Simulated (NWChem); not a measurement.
```csv
,SMILES,formula,geometry optimised at
A,FC=C=CCCl,C4H4ClF,PBE0/def2-SVP
B,[NH2][W](=[O])([OH])=[S],WNH3SO2,PBE0/def2-SVP
C,[Cl][Pb][I],"PbICl, singlet",PBE-D3(BJ)/def2-SVP
D,C/C=C\F,C3H5F,PBE-D3(BJ)/def2-SVP
```

### Question
Rank by dipole moment, lowest first, as NWChem gives it at r2SCAN0/def2-SVP; def2 core potentials past Kr. Flexible species stand in one conformer each, which need not be the lowest.

### Answer
A (0.25 D), D (1.43 D), B (3.78 D), C (4.50 D)
